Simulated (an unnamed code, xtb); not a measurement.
# A geometry optimisation of CH2AlClF− with r2SCAN-D4/def2-SVPD

The starting geometry of this gas-phase singlet has its atoms placed at random.

```xyz
6

C    -1.2733   -0.7667    0.2278
Al   -0.6820    1.2796   -0.1915
Cl    0.6171   -1.2890   -1.0121
F     1.3445   -1.3091    0.3726
H     1.3739   -0.3095   -1.4744
H    -1.1265   -0.5285   -0.8171
```

Question: Guess where an optimisation with r2SCAN-D4/def2-SVPD ends from this start.

Answer: It loosens into CHAlF + ClH, which stay close as a complex (formulas without charges). Distances that change by over a tenth: C1–Al2 (2.17 → 1.80 Å), Al2–H6 (1.96 → 2.62 Å). Contacts that open: Cl3–F4 (1.56 → 2.86 Å). Contacts that close: Al2–F4 (3.34 → 1.77 Å).

The energy falls by 9.97 eV over 44 steps:

```csv
step,E − E(last) (eV)
1,9.967
6,3.570
11,0.866
15,0.521
20,0.104
25,0.016
30,0.007
34,0.004
39,0.001
44,0.000
```

Final geometry (Å):

```xyz
6

C    -2.3444    0.1247   -0.0281
Al   -0.5504   -0.0331   -0.0273
Cl    3.3921   -1.5443   -1.3643
F     0.6223   -0.9849   -0.9467
H     2.0854   -1.2675   -1.1534
H    -2.9512    0.7819    0.6252
```

From the same start GFN2-xTB ends elsewhere, differing in C1–Cl3 (1.87 against 6.12 Å here), Al2–H5 (1.60 against 3.12 Å here), Cl3–H5 (3.15 against 1.35 Å here).

From so rough a start the end depends on the optimiser's path, so another program may land elsewhere. The end wasn't checked by frequencies. Run with the unnamed code, 2.2 min on 2 threads of Intel(R) Xeon(R) Platinum 8259CL CPU @ 2.50GHz (Skylake/Cascade Lake), on a shared host.
